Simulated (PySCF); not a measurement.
Members of one series of related molecules.

All values: PBE0/pcSseg-1 (PySCF) at GFN2-xTB geometries, gas phase, one conformer each.

Question: Rank by LUMO energy, highest first.
A. `CC#CC[C@H](F)[SiH2]SCC`
B. `CCS[SiH2]CCC#C[SiH3]`
C. `CC#CCC[SiH2]OCC`
D. `CC#CCC[SiH2]SCC`
E. `CC#CC[SiH2][SiH2]SCC`
F. `CC#C/C=C/[SiH2]SCC`

Answer: C (0.70 eV), D (0.29 eV), A (0.17 eV), B (0.01 eV), E (-0.51 eV), F (-1.11 eV).

Question: Rank by the highest Hirshfeld charge on any atom, highest value first.
A. `CC#C[SiH2]C[SiH2]SCC`
B. `CC#CCC[SiH2]OCC`
C. `C#CCC[SiH2]SCC`
D. `CCS[SiH2]CCC#C[SiH3]`
E. `CC#CC[SiH2][SiH2]SCC`

Answer: B (+0.394 e), A (+0.346 e), D (+0.331 e), C (+0.306 e), E (+0.264 e).

Question: Rank by the highest IAO charge on any atom, lowest value first.
A. `C(#C)CC[SiH2]SCC`
B. `CC#CC[SiH2][SiH2]SCC`
C. `CC#CCC[SiH2]OCC`
D. `CC#CC[C@H](F)[SiH2]SCC`
E. `C(#C[SiH2]C[SiH2]SCC)C`

Answer: B (+0.498 e), D (+0.672 e), A (+0.695 e), E (+0.784 e), C (+1.003 e).

All values together:

```tsv
SMILES	change	formula	μ (D)	HOMO (eV)	LUMO (eV)	lowest IAO charge (e)	highest IAO charge (e)	lowest Hirshfeld charge (e)	highest Hirshfeld charge (e)
CC#CCC[SiH2]SCC	parent	C7H14SSi	1.15	-6.71	0.29	-0.525 (C)	+0.682 (Si)	-0.151 (C)	+0.311 (Si)
CC#CC[C@H](F)[SiH2]SCC	H on C replaced by F	C7H13FSSi	2.59	-6.71	0.17	-0.435 (C)	+0.672 (Si)	-0.121 (F/C)	+0.300 (Si)
C#CCC[SiH2]SCC	terminal C group replaced by H	C6H12SSi	1.01	-6.66	0.28	-0.528 (C)	+0.695 (Si)	-0.149 (C)	+0.306 (Si)
CC#CCC[SiH2]OCC	S replaced by O	C7H14OSi	0.74	-7.07	0.70	-0.641 (O)	+1.003 (Si)	-0.222 (O)	+0.394 (Si)
CC#CC(=O)C[SiH2]SCC	CH2 replaced by C=O	C7H12OSSi	2.70	-6.81	-1.59	-0.585 (C)	+0.709 (Si)	-0.231 (O)	+0.315 (Si)
CCS[SiH2]CCC#C[SiH3]	C replaced by Si	C6H14SSi2	2.28	-6.87	0.01	-0.523 (C)	+0.683 (Si)	-0.183 (C)	+0.331 (Si)
CC#C[SiH2]C[SiH2]SCC	C replaced by Si	C6H14SSi2	1.61	-6.69	0.07	-0.823 (C)	+0.784 (Si)	-0.244 (C)	+0.346 (Si)
CC#CC[C@H]1CCS[SiH2]1	ring closed by a new C-C bond	C7H12SSi	2.53	-6.61	0.36	-0.435 (C)	+0.680 (Si)	-0.122 (S)	+0.305 (Si)
CC#C/C=C/[SiH2]SCC	C-C bond made double	C7H12SSi	1.19	-6.70	-1.11	-0.436 (C)	+0.692 (Si)	-0.137 (C)	+0.307 (Si)
CC#CC[SiH2][SiH2]SCC	C replaced by Si	C6H14SSi2	1.38	-6.70	-0.51	-0.536 (C)	+0.498 (Si)	-0.143 (C)	+0.264 (Si)
CC#CCC[SiH2]SC[SiH3]	C replaced by Si	C6H14SSi2	1.76	-6.69	0.09	-0.617 (C)	+0.702 (Si)	-0.160 (C)	+0.314 (Si)
```

Conformers: `[CH3:1][C:2]#[C:3][CH2:4][CH2:5][SiH2:6][S:7][CH2:8][CH3:9]` with C3–C4–C5–Si6 -178°, C4–C5–Si6–S7 179°, C5–Si6–S7–C8 -162°, Si6–S7–C8–C9 -70°; `[CH3:1][C:2]#[C:3][CH2:4][C@H:5]([F:6])[SiH2:7][S:8][CH2:9][CH3:10]` with C3–C4–C5–F6 176°, C4–C5–Si7–S8 -95°, C5–Si7–S8–C9 164°, Si7–S8–C9–C10 70°; `[CH:1]#[C:2][CH2:3][CH2:4][SiH2:5][S:6][CH2:7][CH3:8]` with C2–C3–C4–Si5 64°, C3–C4–Si5–S6 176°, C4–Si5–S6–C7 -177°, Si5–S6–C7–C8 179°; `[CH3:1][C:2]#[C:3][CH2:4][CH2:5][SiH2:6][O:7][CH2:8][CH3:9]` with C3–C4–C5–Si6 179°, C4–C5–Si6–O7 -178°, C5–Si6–O7–C8 180°, Si6–O7–C8–C9 -73°; `[CH3:1][C:2]#[C:3][C:4](=[O:5])[CH2:6][SiH2:7][S:8][CH2:9][CH3:10]` with C3–C4–C6–Si7 -122°, C4–C6–Si7–S8 173°, C6–Si7–S8–C9 165°, Si7–S8–C9–C10 71°; `[CH3:1][CH2:2][S:3][SiH2:4][CH2:5][CH2:6][C:7]#[C:8][SiH3:9]` with C1–C2–S3–Si4 72°, C2–S3–Si4–C5 165°, S3–Si4–C5–C6 54°, Si4–C5–C6–C7 180°; `[CH3:1][C:2]#[C:3][SiH2:4][CH2:5][SiH2:6][S:7][CH2:8][CH3:9]` with C3–Si4–C5–Si6 -170°, Si4–C5–Si6–S7 -60°, C5–Si6–S7–C8 157°, Si6–S7–C8–C9 71°; `[CH3:1][C:2]#[C:3][CH2:4][C@H:5]1[CH2:6][CH2:7][S:8][SiH2:9]1` with C3–C4–C5–C6 179°, C4–C5–C6–C7 172°, C5–C6–C7–S8 -54°, C6–C7–S8–Si9 31°, C7–S8–Si9–C5 -4°; `[CH3:1][C:2]#[C:3]/[CH:4]=[CH:5]/[SiH2:6][S:7][CH2:8][CH3:9]` with C4–C5–Si6–S7 2°, C5–Si6–S7–C8 159°, Si6–S7–C8–C9 69°; `[CH3:1][C:2]#[C:3][CH2:4][SiH2:5][SiH2:6][S:7][CH2:8][CH3:9]` with C3–C4–Si5–Si6 -172°, C4–Si5–Si6–S7 -150°, Si5–Si6–S7–C8 -162°, Si6–S7–C8–C9 -69°; `[CH3:1][C:2]#[C:3][CH2:4][CH2:5][SiH2:6][S:7][CH2:8][SiH3:9]` with C3–C4–C5–Si6 63°, C4–C5–Si6–S7 175°, C5–Si6–S7–C8 -176°, Si6–S7–C8–Si9 179°.

Question: Give the shifts from the parent, `CC#CCC[SiH2]SCC`.

Answer: 
| SMILES | change in μ (D) | change in HOMO (eV) | change in LUMO (eV) |
| --- | --- | --- | --- |
| CC#CC[C@H](F)[SiH2]SCC | +1.44 | 0.00 | -0.12 |
| C#CCC[SiH2]SCC | -0.14 | +0.05 | -0.01 |
| CC#CCC[SiH2]OCC | -0.41 | -0.36 | +0.41 |
| CC#CC(=O)C[SiH2]SCC | +1.55 | -0.10 | -1.88 |
| CCS[SiH2]CCC#C[SiH3] | +1.13 | -0.16 | -0.28 |
| CC#C[SiH2]C[SiH2]SCC | +0.46 | +0.02 | -0.22 |
| CC#CC[C@H]1CCS[SiH2]1 | +1.38 | +0.10 | +0.07 |
| CC#C/C=C/[SiH2]SCC | +0.04 | +0.01 | -1.40 |
| CC#CC[SiH2][SiH2]SCC | +0.23 | +0.01 | -0.80 |
| CC#CCC[SiH2]SC[SiH3] | +0.61 | +0.02 | -0.20 |

Run times: 11 timed runs behind this (PBE0/pcSseg-1 NMR shielding; inputs of 20 to 23 atoms) took 61 s to 1.7 min of wall time each (median 82 s), on one thread of various Arm Neoverse and Intel Xeon processors. The hosts were shared, so the times are rough.
